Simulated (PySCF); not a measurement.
# Computed spin Hamiltonian

Compound: C6H5FNO (doublet state).
Structure used (GFN2-xTB), in Å, numbered top down from 1:
```
atom  x, y, z in Å
C1    -1.7511   -0.1423   -1.0520
C2    -0.8133    0.0849    0.0754
O3    -1.0579   -0.4783    1.3013
C4     0.4654    0.7161   -0.0602
F5     0.6115    1.4160   -1.2379
C6     1.3312    1.1204    1.0707
C7     1.7761    0.0379    0.4718
C8     2.6011   -1.0318    0.2737
N9     3.2534   -1.9516    0.0260
H10   -1.7342   -1.1893   -1.3741
H11   -2.7753    0.0990   -0.7590
H12   -1.4734    0.4779   -1.8988
H13   -1.8814   -0.9787    1.2635
H14    1.4472    1.8193    1.8626
```

The hyperfine couplings belong to this conformer and change with its torsions.

Identity: `C[C](O)[C@@]1(F)C=C1C#N` [radical].

Method: UKS B3LYP, pcH-1 on C F H N O, non-relativistic, mean-field spin-orbit, GIAO in PySCF. Isolated species at its GFN2-xTB geometry (one conformer only). The geometry wasn't refined by DFT: couplings that depend on bond lengths, twists or pyramidal angles can differ widely from those at the functional's own minimum. Stability of the SCF solution: not tested.

```json
{
  "g1, g2, g3": "2.00087, 2.00296, 2.00411",
  "g_iso": "2.00265",
  "Form of g": "rhombic: the two nearest values differ by 36 % of g3 − g1",
  "⟨S²⟩": "0.7562 (exact 0.7500)",
  "Total energy": "-461.32919 Eh",
  "Basis functions": "275"
}
```

Isotropic coupling and dipolar principal values T1 to T3, in MHz; ρ(0) is the spin density at the nucleus:

```csv
atom,isotope,a_iso,T1,T2,T3,Mulliken spin population,ρ(0) (bohr⁻³)
C1,13C,-28.5,-1.3,-0.7,2.0,-0.07,-0.0253
C2,13C,82.2,-71.6,-70.9,142.5,0.74,0.0731
O3,17O,-17.1,-53.7,25.6,28.1,0.10,0.0281
C4,13C,-44.3,-9.5,2.8,6.7,-0.07,-0.0394
F5,19F,-15.8,-14.2,2.8,11.3,0.00,-0.0038
C6,13C,36.8,-6.4,-5.5,11.9,0.05,0.0327
C7,13C,98.3,-11.4,-10.7,22.1,0.13,0.0874
C8,13C,7.4,-3.6,-0.8,4.4,-0.02,0.0066
N9,14N,1.7,-2.7,-2.5,5.2,0.05,0.0051
H10,1H,108.9,-4.1,-3.3,7.4,0.05,0.0244
H11,1H,66.9,-4.2,-3.9,8.1,0.03,0.0150
H12,1H,5.6,-4.8,-3.4,8.2,0.00,0.0012
H13,1H,-9.5,-11.0,-7.4,18.4,0.00,-0.0021
H14,1H,14.5,-3.2,-1.3,4.5,0.01,0.0032
```

The largest Mulliken spin populations are on C2 (+0.74), C7 (+0.13), O3 (+0.10) and C4 (-0.07). No atom but C2 exceeds +0.15. The angles at C2 add up to 359.4°, so it is planar.

Axes: g1 points within 12° of the C6–C7 bond and g3 points within 5° of the C2–C4 bond.

Under fast tumbling the dipolar parts average out, and these isotropic splittings remain: 3 × 1H (H10/H11/H12, I = 1/2, 4 lines) with 2.16 mT, 1 × 19F (F5, I = 1/2, 2 lines) with 0.56 mT, 1 × 1H (H14, I = 1/2, 2 lines) with 0.52 mT, 1 × 1H (H13, I = 1/2, 2 lines) with 0.34 mT and 1 × 14N (N9, I = 1, 3 lines) with 0.06 mT.

Means are taken over nuclei equivalent by connectivity, which assumes that they swap fast. The three 1H nuclei of mean +60.5 MHz run from 5.6 to 108.9 MHz in the frozen geometry.

The 13C coupling of C7 (98.3 MHz) shows only in satellite lines or after enrichment, since that isotope makes up about 1.07 % of natural carbon.

The 17O coupling of O3 (-17.1 MHz) shows only in satellite lines or after enrichment, since that isotope makes up about 0.038 % of natural oxygen.

The spin density at the nucleus, in bohr⁻³, is negative for C4 (-0.0394), C1 (-0.0253) and F5 (-0.0038), for instance. A restricted open-shell determinant has no negative spin density anywhere; here it arises because α and β orbitals differ (spin polarisation).

The run took 86 s wall (with the writing of density and orbital grids) on an Arm Neoverse V1 with one thread (shared host), and the process peaked at 1.0 GiB of memory.
